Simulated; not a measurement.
Values are calculated unless marked as measured or tabulated.
Task: Isoelectronic series with 1 electrons, all held in the configuration 1s1, which need not be the ground one along the series. Level of theory: Dirac Kohn-Sham, PBE, spin-unpolarised, spherical densities, finite nucleus; Fermi nuclear charge, rms radius of each element as measured or else 0.836 A^(1/3) + 0.57 fm (a radial shooting solver on a logarithmic mesh with Libxc functionals). Total energies (hartree) and mean radii <r> (bohr):

ion,E (hartree),1s1/2
Th89+,-4606.3001,0.01397
Pu93+,-5099.6171,0.01310
Cm95+,-5361.3384,0.01269
Cf97+,-5633.3417,0.01229
Fm99+,-5916.3883,0.01189
No101+,-6211.2722,0.01151
Rf103+,-6518.3908,0.01114
Sg105+,-6838.9317,0.01077
Hs107+,-7173.6859,0.01042
Ds109+,-7522.7342,0.01007

Estimate the row of U91+.

Result: E (hartree) -4848.1810; 1s1/2 0.01353.

Timing: 11 timed runs behind this took 0.02 to 0.03 s of wall time each (median 0.03 s), on one thread (processor not recorded).
